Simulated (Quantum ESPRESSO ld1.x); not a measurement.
All-electron atom: Cf39+ in [Kr] 4d10 4f13 (the NIST ground configuration). All-electron calculation, scalar-relativistic Kohn-Sham, revPBE, spin-unpolarised, spherical densities, point nucleus. Program: ld1.x of Quantum ESPRESSO 7.5.

Radial electron density D(r) = 4 pi r^2 rho(r):

```
   r/bohr * D(r) (the largest magnitude, 195, reaches the edge; | marks zero)
 0.001714 |               *
 0.002179 |                    *
  0.00277 |                         *
 0.003521 |                              *
 0.004476 |                                   *
  0.00569 |                                      *
 0.007234 |                                        *
  0.00927 |                                       *
  0.01178 |                                    *
  0.01498 |                                  *
  0.01904 |                                    *
  0.02421 |                                          *
  0.03078 |                                                  *
  0.03913 |                                                      *
  0.04974 |                                                  *
  0.06374 |                                           *
  0.08103 |                                             *
    0.103 |                                                   *
   0.1309 |                                                *
   0.1665 |                                   *
   0.2116 |                                *
    0.269 |                                    *
    0.342 |                            *
   0.4382 |            *
   0.5571 |  *
   0.7082 *
   0.9004 *
```

D(r) has 4 maxima, at r = 0.00747, 0.0385, 0.110, 0.269 bohr, and minima at 0.0156, 0.0690, 0.197 bohr, inside which lie 1.82, 10.83, 30.66 electrons.

Timing: the run behind this took 0.75 s (wall time) on one thread of Intel Xeon at 2.6 GHz. The host was shared with other jobs, which can slow a run.
